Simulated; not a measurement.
Reaction (redistribution): `C[SiH]([SiH3])[AsH2]` + `NBN` → `C[SiH]([SiH3])BN` + `N[AsH2]`

Computed with an electronic-structure code on PBE0-D4/def2-TZVP structures; ΔE is electronic, products minus reactants. CCSD(T)/CBS adds triple-zeta CCSD(T) − MP2 to the extrapolated MP2 energy (def2 sets, frozen cores). For As outer-core shells are correlated without core-valence functions, which leaves a few kJ/mol of doubt a bond. Scalar relativity is left out up to krypton. One conformer a species, not always the lowest.

`C[SiH]([SiH3])[AsH2]`:

```xyz
13

C     1.020    0.318   -1.639
Si   -0.319   -0.355   -0.508
Si    0.494   -0.826    1.631
As   -2.094    1.219   -0.406
H     0.613    0.545   -2.627
H     1.450    1.235   -1.228
H     1.826   -0.410   -1.759
H    -0.902   -1.595   -1.100
H     1.012    0.427    2.247
H     1.601   -1.824    1.610
H    -0.602   -1.354    2.488
H    -2.774    0.492    0.745
H    -1.325    2.128    0.545
```

`NBN`:

```xyz
8

N    -1.020   -0.538   -0.489
B    -0.196    0.417    0.139
N     1.177    0.206    0.378
H    -0.705   -1.436   -0.814
H    -1.995   -0.372   -0.651
H    -0.685    1.456    0.486
H     1.748    0.896    0.826
H     1.676   -0.629    0.125
```

`C[SiH]([SiH3])BN`:

```xyz
15

C    -0.011   -0.994    1.911
Si    0.388   -0.345    0.185
Si    1.110    1.881    0.338
B    -1.192   -0.403   -1.064
N    -1.059   -0.816   -2.381
H     0.851   -0.906    2.576
H    -0.837   -0.428    2.347
H    -0.305   -2.045    1.871
H     1.542   -1.118   -0.379
H     2.269    2.024    1.265
H     0.017    2.758    0.846
H     1.525    2.401   -0.996
H    -2.282   -0.048   -0.705
H    -1.824   -0.824   -3.036
H    -0.191   -1.136   -2.778
```

`N[AsH2]`:

Z-matrix (Å, degrees):
```
N
As 1 1.854
H 1 1.010 2 114.8
H 1 1.011 2 110.5 3 123.6
H 2 1.536 1 101.2 3 -27.8
H 2 1.524 1 95.5 3 64.6
```

```tsv
level	ΔE (kcal/mol)
MP2/def2-TZVPP	45.1
SCS-MP2/def2-TZVPP	43.3
CCSD/def2-TZVPP	43.2
CCSD/CBS(def2)	44.6
```

(1) What does CCSD(T)/CBS give? (Estimate.)

Largest T1 diagnostic among the species: 0.013.

Results:

(1) The calculation gave: +44.3 kcal/mol. The listed levels differ from it by 0.8, -1.0, -1.1, 0.3 kcal/mol.

The D4 term adds +0.8 kcal/mol with B3LYP and +0.4 kcal/mol with PBE0; it sums over pairs of atoms, weighted by their polarisabilities, and B3LYP, whose exchange is more repulsive, gets the larger term. From PBE to PBE0 (25 % exact exchange), in def2-TZVPP and without D4, ΔE moves by +1.5 kcal/mol.

B3LYP here is the variant with VWN-RPA as its local correlation; programs differ in this.

CCSD(T)/CBS has its own doubt, a few kJ/mol and more with outer-core shells, so smaller differences from it don't rank the levels.

Wall-clock times of runs on species here (6 to 15 atoms): PBE0-D4/def2-TZVPP single point (4 runs), 1.3 to 4.2 s each on 2 to 4 threads; PBE0-D4/def2-TZVP relaxation (4 runs), 13 to 38 s each on 2 to 4 threads; PBE0-D4/def2-TZVP vibrational analysis (2 runs), 45 to 71 s each on 2 threads; CCSD(T)/def2-TZVPP single point (4 runs), 14 s to 16 min each on 2 to 4 threads. They ran on Arm Neoverse V2 or Intel Xeon Platinum 8375C (where recorded). Some hosts were shared with other jobs. The program was a development build.
